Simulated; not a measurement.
`[SiH3][O][Zn][Cl]` + HCl → `[Cl][Zn][Cl]` + `O[SiH3]` at 298.15 K and 1 bar (ligand exchange at a Zn–O bond).

Program: an electronic-structure code. Geometries: PBE0-D4/def2-TZVP. ΔE: electronic, gas phase. CCSD(T)/CBS is the MP2 limit (def2-TZVPP, def2-QZVPP) plus CCSD(T) − MP2 in def2-TZVPP, frozen cores. This one scheme is used for every species. Scalar relativity is left out up to krypton. One conformer a species, not always the lowest.

```
            species  CCSD(T)/CBS energy (Eh)  H − E (kJ/mol)  S (J/(mol·K))
`[SiH3][O][Zn][Cl]`              -2604.33020            99.8          363.4
                HCl               -460.38127            26.6          186.8
     `[Cl][Zn][Cl]`              -2698.04832            20.4          276.7
          `O[SiH3]`               -366.69042           113.5          257.8
```

H − E and S are ideal-gas, rigid-rotor, harmonic terms from PBE0-D4/def2-TZVP, for one conformer and one mirror image of each species. 1 Eh = 2625.50 kJ/mol, R = 8.31446 J/(mol·K).

**Question.** By hand: ΔE, ΔH, ΔS and ΔG.

**Answer.** ΔE = (-2698.04832) + (-366.69042) − (-2604.33020) − (-460.38127) = -0.02727 Eh = -71.6 kJ/mol. Δ(H − E) = 20.4 + 113.5 − 99.8 − 26.6 = 7.5, so ΔH = -64.1 kJ/mol. ΔS = 276.7 + 257.8 − 363.4 − 186.8 = -15.7 J/(mol·K). ΔG = -64.1 − 298.15 × (-15.7)/1000 = -59.4 kJ/mol.

**Question.** By hand: the equilibrium constant, and the temperature at which ΔG would vanish if ΔH and ΔS stayed fixed.

**Answer.** log₁₀ K = −ΔG/(RT ln 10) = 10.4. ΔG = 0 at ΔH/ΔS = 4083 K, far beyond where these terms or the molecules hold.

ΔH outweighs TΔS. A doubt of 5 kJ/mol in ΔE shifts log₁₀ K by 0.9 here. Other conformers and mirror images would add mixing entropy, several J/(mol·K) or more a flexible species. Modes under 60 cm⁻¹, often nearly free rotors, make the harmonic entropy too high. These are equilibria of isolated gas molecules and say nothing of rates. Largest T1 diagnostic: 0.015 (customary marks: 0.02 for closed shells, 0.045 for open ones).

Wall times of runs on species here (2 to 7 atoms): CCSD(T)/def2-QZVPP single point, 0.95 s on 2 threads; PBE0-D4/def2-TZVPP single point (4 runs), 0.2 to 3.1 s each on 2 to 4 threads; CCSD(T)/def2-TZVPP single point (2 runs), 0.25 to 5.5 s each on 2 threads; MP2/def2-QZVPP single point, 4.3 s on 2 threads; PBE0-D4/def2-TZVP relaxation (4 runs), 0.65 to 40 s each on 2 to 4 threads; PBE0-D4/def2-TZVP vibrational analysis (4 runs), 1.5 to 87 s each on 2 to 4 threads. They ran on Arm Neoverse V1 or Arm Neoverse V2 (where recorded). Some hosts were shared, so the times are rough. The program was a development build.
